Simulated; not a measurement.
A further run on fac-Tb(sacac)3 (C₁₅H₂₁O₃S₃Tb).

```yaml
crystal:
  periodic: [false, false, false]
  atoms:
    - {symbol: C, position_ang: [1.126274, 0.312576, 3.391304]}
    - {symbol: C, position_ang: [0.892108, 0.091013, 4.869937]}
    - {symbol: C, position_ang: [2.461162, 0.480885, 2.975066]}
    - {symbol: C, position_ang: [2.957557, 0.727964, 1.672930]}
    - {symbol: C, position_ang: [4.439522, 0.935151, 1.467085]}
    - {symbol: C, position_ang: [-3.390284, 1.107049, -0.303668]}
    - {symbol: C, position_ang: [-4.867490, 0.865311, -0.080818]}
    - {symbol: C, position_ang: [-2.980410, 2.444372, -0.468425]}
    - {symbol: C, position_ang: [-1.680833, 2.947408, -0.715408]}
    - {symbol: C, position_ang: [-1.481926, 4.430873, -0.918451]}
    - {symbol: C, position_ang: [0.304074, -3.387134, -1.118894]}
    - {symbol: C, position_ang: [0.076114, -4.864603, -0.883834]}
    - {symbol: C, position_ang: [0.463218, -2.971427, -2.455121]}
    - {symbol: C, position_ang: [0.714016, -1.670731, -2.953138]}
    - {symbol: C, position_ang: [0.915000, -1.466216, -4.436075]}
    - {symbol: O, position_ang: [2.228763, 0.799431, 0.621693]}
    - {symbol: O, position_ang: [-0.626354, 2.223618, -0.790316]}
    - {symbol: O, position_ang: [0.795624, -0.619877, -2.224724]}
    - {symbol: S, position_ang: [-0.296781, 0.304383, 2.439770]}
    - {symbol: S, position_ang: [-2.432126, -0.311497, -0.300658]}
    - {symbol: S, position_ang: [0.312182, -2.436065, 0.304387]}
    - {symbol: Tb, position_ang: [0.288099, 0.286037, -0.283062]}
    - {symbol: H, position_ang: [1.776367, 0.358117, 5.481624]}
    - {symbol: H, position_ang: [0.011896, 0.665980, 5.218050]}
    - {symbol: H, position_ang: [0.657623, -0.980218, 5.048265]}
    - {symbol: H, position_ang: [3.221561, 0.453000, 3.770841]}
    - {symbol: H, position_ang: [5.016441, 0.913302, 2.409501]}
    - {symbol: H, position_ang: [4.607860, 1.904050, 0.953317]}
    - {symbol: H, position_ang: [4.824836, 0.147295, 0.786292]}
    - {symbol: H, position_ang: [-5.483961, 1.746558, -0.346877]}
    - {symbol: H, position_ang: [-5.211703, -0.016468, -0.655716]}
    - {symbol: H, position_ang: [-5.043441, 0.629597, 0.990550]}
    - {symbol: H, position_ang: [-3.779594, 3.201073, -0.437331]}
    - {symbol: H, position_ang: [-2.426585, 5.003842, -0.890537]}
    - {symbol: H, position_ang: [-0.973408, 4.604544, -1.889198]}
    - {symbol: H, position_ang: [-0.799008, 4.816314, -0.132532]}
    - {symbol: H, position_ang: [0.349712, -5.478756, -1.764445]}
    - {symbol: H, position_ang: [0.640540, -5.212932, 0.002948]}
    - {symbol: H, position_ang: [-0.998388, -5.038649, -0.660875]}
    - {symbol: H, position_ang: [0.425431, -3.767037, -3.215296]}
    - {symbol: H, position_ang: [0.871062, -2.407039, -5.014319]}
    - {symbol: H, position_ang: [1.893209, -0.972074, -4.609903]}
    - {symbol: H, position_ang: [0.138843, -0.768716, -4.814939]}
basis:
  gaussian: {orbitals: def2-mTZVPP, fitting: {mean_field: def2-universal-jkfit}}
magnetization: {spin_polarized: true, initial_magnetization: 6}
hamiltonian: {xc: {name: RPBE}, dispersion: d3bj}
```

```sh
$ dft run in.yaml --threads 2 --pin off --events-out ev --progress --plain --max-ram 22528MiB --backend cuda --devices 0, --max-vram 18GiB
```

It prints (some lines left out):

```
Functional definition: RPBE
basis functions trapped inside cores are left out: 1
2556 factors; integrals over basis functions are off by at most 3.9e0 eV
mean field evaluation 1: about -76149.3838 eV, gradient 4.8e2 eV
mean field evaluation 2: about -54488.0991 eV, gradient 2.9e3 eV
mean field evaluation 4: about -64916.9589 eV, gradient 2.3e3 eV
mean field evaluation 8: about -76950.7304 eV, gradient 3.8e1 eV
mean field evaluation 16: about -76972.2733 eV, gradient 7.2e-2 eV
mean field evaluation 32: about -76972.2749 eV, gradient 2.9e-5 eV
mean field evaluation 64: about -76972.2718 eV, gradient 3.6e-1 eV
mean field evaluation 96: about -76968.8076 eV, gradient 1.6e1 eV
mean field evaluation 128: about -76972.2098 eV, gradient 2.3e-1 eV
mean field evaluation 160: about -76972.2647 eV, gradient 1.3e-1 eV
mean field -76972.27491169 eV, -2828.6789293229 hartree, gradient 4.3e-6 eV, S^2 12.011215; 10 other end points of the search recorded, 0 dependent functions left out
reference -76972.27502496 eV, -2828.6789334855 hartree; 113, 107 occupied and 498, 504 virtual orbitals, 2556 factors
Total energy: -76979.92304399 eV, -2828.9599930007 hartree
```

Run time 46 s (2 threads of AMD EPYC 7R13 on a shared host and a share (18 GiB) of an NVIDIA H100 80GB HBM3), peak host memory 1.8 GiB.

In the def2 sets Tb takes a core potential; there is no spin–orbit coupling. With an open 4f shell the SCF may have ended on a state above the lowest.
